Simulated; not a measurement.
The structure below was handed to an optimiser as a first guess. C2H10Ge2 (intended: SMILES [CH3][GeH2][CH2][GeH3]), torsions set: C1-Ge2-C3-Ge4 = 120 deg, H5-C1-Ge2-C3 = 180 deg, Ge2-C3-Ge4-H12 = 60 deg.

```xyz
14

C     -0.1792    -1.0506     2.0800
Ge     0.7915    -0.0068     0.7570
C      0.1325    -0.4197    -1.0259
Ge    -0.5644     1.1946    -1.8569
H      0.2012    -0.8105     3.0938
H     -0.0340    -2.1312     1.8760
H     -1.2593    -0.8045     2.0236
H      2.3033    -0.3371     0.8413
H      0.5745     1.5010     1.0415
H     -0.6781    -1.1732    -0.9520
H      0.9605    -0.8263    -1.6420
H      0.5621     2.2539    -1.9597
H     -1.7277     1.7536    -0.9988
H     -1.0828     0.8568    -3.2779
```
Charge 0, spin multiplicity 1.

Where does a relaxation with PBE0/def2-TZVP, restricted take it?

After 8 energy evaluations the energy has fallen by 1.38 kcal/mol and the intended bonds are there. The end point (C1): first-order saddle, 42i cm⁻¹. The set torsions now read 119, -179, 60°. The lowest imaginary mode moves mainly H7, H10, H6, H11, H5.
Followed downhill from there, the structure relaxes by a further 0.78 kcal/mol and now the bonds are those of the previous point (now against before: another conformation, C–Ge–C–Ge torsions 180° against 119°). The end point (Cs): minimum. The set torsions now read 180, -180, 60°.

Final geometry:
Bond lengths (Å): C1–Ge2 1.956, C1–H5 1.091, C1–H6 1.091, C1–H7 1.091, Ge2–C3 1.959, Ge2–H8 1.544, Ge2–H9 1.544, C3–Ge4 1.955, C3–H10 1.093, C3–H11 1.093, Ge4–H12 1.539, Ge4–H13 1.539, Ge4–H14 1.541; angles (°): Ge2–C1–H5 110.4, Ge2–C1–H6 110.3, Ge2–C1–H7 110.3, H5–C1–H6 108.5, H5–C1–H7 108.5, H6–C1–H7 108.6, C1–Ge2–C3 111.0, C1–Ge2–H8 109.8, C1–Ge2–H9 109.8, C3–Ge2–H8 109.1, C3–Ge2–H9 109.1, H8–Ge2–H9 108.0, Ge2–C3–Ge4 114.6, Ge2–C3–H10 108.8, Ge2–C3–H11 108.8, Ge4–C3–H10 108.5, Ge4–C3–H11 108.5, H10–C3–H11 107.4, C3–Ge4–H12 110.2, C3–Ge4–H13 110.2, C3–Ge4–H14 110.7, H12–Ge4–H13 108.6, H12–Ge4–H14 108.6, H13–Ge4–H14 108.6.

Bonds are judged by distance (1.2 times the sum of covalent radii, 1.32 for bridging hydrogen, 1.5 where pieces are held stiffly; atoms across a flat four-ring of two O, N, S or halogen bridges, and doubly bridged s-block atoms, are not joined).
